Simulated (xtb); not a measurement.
Relaxation of B2Br4 (start arrangement: direct bond, ends eclipsed). Method: GFN2-xTB in xtb.

```bash
xtb start.xyz --gfn 2 --chrg 0 --uhf 0 --ohess vtight --cycles 600 --iterations 500
```

```xyz
6

B     -0.259580    -0.550245    -0.579179
B      0.259580     0.550245     0.579179
Br    -0.668025     0.081321    -2.475471
Br    -0.481545    -2.518122    -0.089463
Br     0.481545     2.518122     0.089463
Br     0.668025    -0.081321     2.475471
```

Output:

```
   -------------------------------------------------
          |                Calculation Setup                |
           -------------------------------------------------

          program call               : xtb start.xyz --gfn 2 --chrg 0 --uhf 0 --ohess vtight --cycles 600 --iterations 500
          coordinate file            : start.xyz


           -------------------------------------------------
          |                 G F N 2 - x T B                 |
           -------------------------------------------------

        Reference                      10.1021/acs.jctc.8b01176
      * Hamiltonian:
        H0-scaling (s, p, d)           1.850000    2.230000    2.230000
        zeta-weighting                 0.500000
      * Dispersion:
        s8                             2.700000
        a1                             0.520000
        a2                             5.000000
        s9                             5.000000
      * Repulsion:
        kExp                           1.500000    1.000000
        rExp                           1.000000
      * Coulomb:
        alpha                          2.000000
        third order                    shell-resolved
        anisotropic                    true
        a3                             3.000000
        a5                             4.000000
        cn-shift                       1.200000
        cn-exp                         4.000000
        max-rad                        5.000000


          ...................................................
          :                      SETUP                      :
          :.................................................:
          :  # basis functions                  48          :
          :  # atomic orbitals                  44          :
          :  # shells                           16          :
          :  # electrons                        34          :
          :  max. iterations                   500          :
          :  Hamiltonian                  GFN2-xTB          :
          :  restarted?                      false          :
          :  GBSA solvation                  false          :
          :  PC potential                    false          :
          :  electronic temp.          300.0000000     K    :
          :  accuracy                    1.0000000          :
          :  -> integral cutoff          0.2500000E+02      :
          :  -> integral neglect         0.1000000E-07      :
          :  -> SCF convergence          0.1000000E-05 Eh   :
          :  -> wf. convergence          0.1000000E-03 e    :
          :  Broyden damping             0.4000000          :
          :  net charge                          0          :
          :  unpaired electrons                  0          :
          ...................................................

 iter      E             dE          RMSdq      gap      omega  full diag
   1    -18.3782176 -0.183782E+02  0.125E+01    2.33       0.0  T
   2    -17.6596262  0.718591E+00  0.168E+01    0.52       1.0  T
   3    -18.8687547 -0.120913E+01  0.615E+00    1.64       1.0  T
   4    -18.8815103 -0.127557E-01  0.187E+00    1.39       1.0  T
   5    -18.8931044 -0.115940E-01  0.981E-01    1.61       1.0  T
   6    -18.8941162 -0.101187E-02  0.360E-01    1.54       1.0  T
   7    -18.8929374  0.117884E-02  0.425E-01    1.62       1.0  T
   8    -18.8943759 -0.143850E-02  0.589E-02    1.55       1.0  T
   9    -18.8943942 -0.183636E-04  0.120E-02    1.56       3.4  T
  10    -18.8943945 -0.262737E-06  0.316E-03    1.56      12.9  T
  11    -18.8943946 -0.540793E-07  0.793E-04    1.56      51.5  T
  12    -18.8943946 -0.162640E-09  0.420E-04    1.56      97.2  T

   *** convergence criteria satisfied after 12 iterations ***

         #    Occupation            Energy/Eh            Energy/eV
      -------------------------------------------------------------
         1        2.0000           -0.8696805             -23.6652
       ...           ...                  ...                  ...
        11        2.0000           -0.4700263             -12.7901
        12        2.0000           -0.4570789             -12.4378
        13        2.0000           -0.4561233             -12.4117
        14        2.0000           -0.4534411             -12.3388
        15        2.0000           -0.4517517             -12.2928
        16        2.0000           -0.4467767             -12.1574
        17        2.0000           -0.4414626             -12.0128 (HOMO)
        18                         -0.3841639             -10.4536 (LUMO)
        19                         -0.2758414              -7.5060
        20                         -0.1915605              -5.2126
        21                         -0.1889031              -5.1403
        22                         -0.1829204              -4.9775
       ...                                ...                  ...
[...]
     1   5 B        2.665     0.298    17.191     6.977
     2   5 B        2.665     0.298    17.191     6.977
     3  35 Br       1.133    -0.149   189.173    22.177
     4  35 Br       1.133    -0.149   189.173    22.177
     5  35 Br       1.133    -0.149   189.173    22.177
     6  35 Br       1.133    -0.149   189.173    22.177

 Mol. C6AA /au·bohr⁶  :       4007.122724
 Mol. C8AA /au·bohr⁸  :     239876.016386
 Mol. α(0) /au        :        102.659819


Wiberg/Mayer (AO) data.
largest (>0.10) Wiberg bond orders for each atom

 ---------------------------------------------------------------------------
     #   Z sym  total        # sym  WBO       # sym  WBO       # sym  WBO
 ---------------------------------------------------------------------------
     1   5 B    3.394 --     3 Br   1.165     4 Br   1.165     2 B    1.037
     2   5 B    3.394 --     6 Br   1.165     5 Br   1.165     1 B    1.037
     3  35 Br   1.274 --     1 B    1.165
     4  35 Br   1.274 --     1 B    1.165
     5  35 Br   1.274 --     2 B    1.165
     6  35 Br   1.274 --     2 B    1.165
 ---------------------------------------------------------------------------

Topologies differ in total number of bonds
Writing topology from bond orders to xtbtopo.mol

molecular dipole:
                 x           y           z       tot (Debye)
 q only:        0.000       0.000       0.000
   full:        0.000       0.000       0.000       0.000
molecular quadrupole (traceless):
                xx          xy          yy          xz          yz          zz
 q only:        4.766      -1.413      -2.536      -2.119       0.234      -2.229
  q+dip:       14.489      -2.650      -8.096      -5.103       6.490      -6.393
   full:       15.222      -3.293      -8.387      -5.775       5.032      -6.835

           -------------------------------------------------
          |                Geometry Summary                 |
           -------------------------------------------------

      molecular mass/u    :      341.2361672
   center of mass at/Å    :       -0.0000005      -0.0000011      -0.0000012
  moments of inertia/u·Å² :        0.8260659E+03   0.1098170E+04   0.1924235E+04
rotational constants/cm⁻¹ :        0.2040713E-01   0.1535066E-01   0.8760691E-02

 * 4 selected distances

     #   Z          #   Z                                           value/Å
     1   5 B        3  35 Br                                      1.8931553 (max)
     1   5 B        4  35 Br                                      1.8931531
     2   5 B        5  35 Br                                      1.8931521 (min)
     2   5 B        6  35 Br                                      1.8931543

 * 1 distinct bonds (by element types)

   Z      Z             #   av. dist./Å        max./Å        min./Å
   5 B   35 Br          4     1.8931537     1.8931553     1.8931521

           -------------------------------------------------
          |               Frequency Printout                |
           -------------------------------------------------
 projected vibrational frequencies (cm⁻¹)
eigval :       -0.00    -0.00    -0.00    -0.00     0.00     0.00
eigval :        1.43    52.80   108.40   168.03   170.33   173.45
eigval :      239.31   457.05   614.98   696.10   750.94   910.05
 reduced masses (amu)
   1: 78.33   2: 77.13   3: 77.59   4: 78.01   5: 77.87   6: 75.85   7: 79.90   8: 78.29
   9: 79.84  10: 15.24  11: 77.91  12: 76.05  13: 79.04  14: 11.77  15: 18.99  16: 16.80
Molecule has the following symmetry elements: (i) 3*(C2) 3*(sigma)
It seems to be the D2h point group
  17: 13.35  18: 11.74
 IR intensities (km·mol⁻¹)
   1:  0.00   2:  0.00   3:  0.00   4:  0.00   5:  0.00   6:  0.00   7:  0.01   8:  1.42
   9:  0.00  10: 59.40  11:  0.00  12: 15.81  13:  0.00  14:  0.00  15:  0.90  16: 26.76
  17:  0.00  18:  0.00
 Raman intensities (Ä⁴*amu⁻¹)
   1:  0.00   2:  0.00   3:  0.00   4:  0.00   5:  0.00   6:  0.00   7:  0.00   8:  0.00
   9:  0.00  10:  0.00  11:  0.00  12:  0.00  13:  0.00  14:  0.00  15:  0.00  16:  0.00
  17:  0.00  18:  0.00
 output can be read by thermo (or use thermo option).
 writing <g98.out> molden fake output.
 recommended (thermochemical) frequency scaling factor: 1.0
           -------------------------------------------------
          |             Thermodynamic Functions             |
           -------------------------------------------------

d2h symmetry found (for desy threshold:  0.10E+00) used in thermo

          ...................................................
          :                      SETUP                      :
          :.................................................:
          :  # frequencies                          12      :
          :  # imaginary freq.                       0      :
          :  linear?                             false      :
          :  only rotor calc.                    false      :
          :  symmetry                              d2h      :
          :  rotational number                       4      :
          :  scaling factor                  1.0000000      :
          :  rotor cutoff                   50.0000000 cm⁻¹ :
          :  imag. cutoff                  -20.0000000 cm⁻¹ :
          :.................................................:

    mode    ω/cm⁻¹     T·S(HO)/kcal·mol⁻¹    T·S(FR)/kcal·mol⁻¹   T·S(vib)
   ------------------------------------------------------------------------
       1      1.43    -3.53951 (  0.00%)    -2.10617 (100.00%)    -2.10617
       2     52.80    -1.40414 ( 55.44%)    -1.04031 ( 44.56%)    -1.24200
       3    108.40    -0.98312 ( 95.67%)    -0.82729 (  4.33%)    -0.97637
       4    168.03    -0.73268 ( 99.22%)    -0.69745 (  0.78%)    -0.73241
       5    170.33    -0.72504 ( 99.26%)    -0.69341 (  0.74%)    -0.72480
       6    173.45    -0.71488 ( 99.31%)    -0.68803 (  0.69%)    -0.71470
       7    239.31    -0.53905 ( 99.81%)    -0.59270 (  0.19%)    -0.53915
   ------------------------------------------------------------------------

   temp. (K)  partition function   enthalpy   heat capacity  entropy
                                   cal/mol     cal/K/mol   cal/K/mol   J/K/mol
 298.15  VIB  0.167E+05             3441.872     16.233     25.494
         ROT  0.798E+06              888.752      2.981     29.987
         INT  0.133E+11             4330.624     19.214     55.481
         TR   0.610E+28             1481.254      4.968     43.357
         TOT                        5811.8779    24.1819    98.8380   413.5380

       T/K    H(0)-H(T)+PV         H(T)/Eh          T*S/Eh         G(T)/Eh
   ------------------------------------------------------------------------
    298.15    0.926182E-02    0.191556E-01    0.469611E-01   -0.278055E-01
   ------------------------------------------------------------------------

         :::::::::::::::::::::::::::::::::::::::::::::::::::::
         ::                  THERMODYNAMIC                  ::
         :::::::::::::::::::::::::::::::::::::::::::::::::::::
         :: total free energy         -18.930512067213 Eh   ::
         ::.................................................::
         :: total energy              -18.902706581535 Eh   ::
         :: zero point energy           0.009893801890 Eh   ::
         :: G(RRHO) w/o ZPVE           -0.037699287568 Eh   ::
         :: G(RRHO) contrib.           -0.027805485678 Eh   ::
         :::::::::::::::::::::::::::::::::::::::::::::::::::::

optimized geometry written to: xtbopt.xyz


           -------------------------------------------------
          | TOTAL ENERGY              -18.902706581535 Eh   |
          | TOTAL ENTHALPY            -18.883550962610 Eh   |
          | TOTAL FREE ENERGY         -18.930512067213 Eh   |
          | GRADIENT NORM               0.000004285723 Eh/α |
          | HOMO-LUMO GAP               1.961882181031 eV   |
           -------------------------------------------------
```

Outcome: the network of the start is kept, and the end is planar, 5 bonds (2 B with 3 neighbours, 4 Br with 1 neighbour), SMILES BrB(Br)B(Br)Br; the planar D2h symmetry of the start is held throughout, and the lowest mode (1 cm⁻¹, the twist about B–B) is too soft to tell a minimum from a saddle. The staggered D2d form, which B2Br4 adopts in the gas phase, was not tried in this run. Bonds are judged by distance (1.2 times the sum of covalent radii, 1.32 for bridging hydrogen, 1.5 where pieces are held stiffly; atoms across a flat four-ring of two O, N, S or halogen bridges, and doubly bridged s-block atoms, are not joined).
